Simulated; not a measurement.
Reactions of `F[SiH2]N[SiH2]Cl`.

Calculated with an electronic-structure code (gas phase, PBE0-D4/def2-TZVP geometries, no zero-point term in ΔE). CCSD(T)/CBS is the MP2 limit (def2-TZVPP, def2-QZVPP) plus CCSD(T) − MP2 in def2-TZVPP, frozen cores. This one scheme is used for every species, atoms too. DFT in def2-TZVPP. No spin–orbit coupling; open shells (•) take unrestricted orbitals. Spin–orbit coupling would lower the free atoms: a little for Cl, F, Si. Bonds to Ge, Se are less sure, by a few kJ/mol each and by 10 to 20 or more in all where they break to atoms, as the def2 sets lack core-valence functions. Scalar relativity is left out up to krypton. Each species was taken in one conformer, which may not be the lowest.

```tsv
reaction	HF/CBS(def2) (eV)	r2SCAN-D4 (eV)	B2PLYP (eV)	ωB97M-V (eV)
`F[SiH2]N[SiH2]Cl` + CH₃OH → `CO[SiH2]N[SiH2]F` + HCl	-0.04	0.02	-0.01	0.01
`F[SiH2]N[SiH2]Cl` + `FCC[SiH3]` → `FCC[SiH2]Cl` + `F[SiH2]N[SiH3]`	0.06	0.08	0.07	0.07
`F[SiH2]N[SiH2]Cl` + H₂ → `F[SiH2]N[SiH3]` + HCl	0.78	0.97	0.89	0.93
`F[SiH2]N[SiH2]Cl` + `O[SiH2][S][GeH3]` → `O[SiH2]S[SiH2]F` + `Cl[SiH2][NH][GeH3]`	0.50	0.45	0.46	0.46
`F[SiH2]N[SiH2]Cl` + `B[Se]C` → `F[SiH2]N[SiH3]` + `C[Se]BCl`	0.36	0.28	0.28	0.30
`F[SiH2]N[SiH2]Cl` + `CC[SiH](O)O` → `O[SiH](O)C[SiH2]Cl` + `CN[SiH2]F`	0.88	0.73	0.79	0.73
`F[SiH2]N[SiH2]Cl` → Cl• + F• + 5 H• + N• + 2 Si•	26.52	35.60	35.24	35.87
`F[SiH2]N[SiH2]Cl` + CH₄ → `C[SiH2]N[SiH2]F` + HCl	1.23	1.16	1.16	1.14
`F[SiH2]N[SiH2]Cl` + `[CH3][Al]([F])[CH2][SiH3]` → `[CH3][Al]([F])[SiH2]F` + `[SiH3]CN[SiH2]Cl`	2.03	2.00	1.99	2.05
`F[SiH2]N[SiH2]Cl` → `N[SiH2]F` + `[SiH]Cl`	2.66	2.85	2.63	2.64
```

Problem. Give the CCSD(T)/CBS values in the same order. (Estimate.)

Solution. The program gave: 0.00, 0.07, 0.92, 0.45, 0.30, 0.77, 35.86, 1.13, 2.02, 2.73 eV.

Largest T1 diagnostic: 0.013, for `[SiH]Cl`.

Wall-clock times of runs on species here (2 to 14 atoms): PBE0-D4/def2-TZVPP single point (23 runs), 0.05 to 6.5 s each on 2 to 4 threads, plus one NVIDIA H100 GPU for 2 of the runs; PBE0-D4/def2-TZVP vibrational analysis (15 runs), 0.15 s to 3.3 min each on 2 to 4 threads, plus one NVIDIA H100 GPU for one of the runs. They ran on various AMD EPYC, Arm Neoverse and Intel Xeon processors (where recorded). Some hosts and some GPUs were shared with other jobs. The program was a development build.
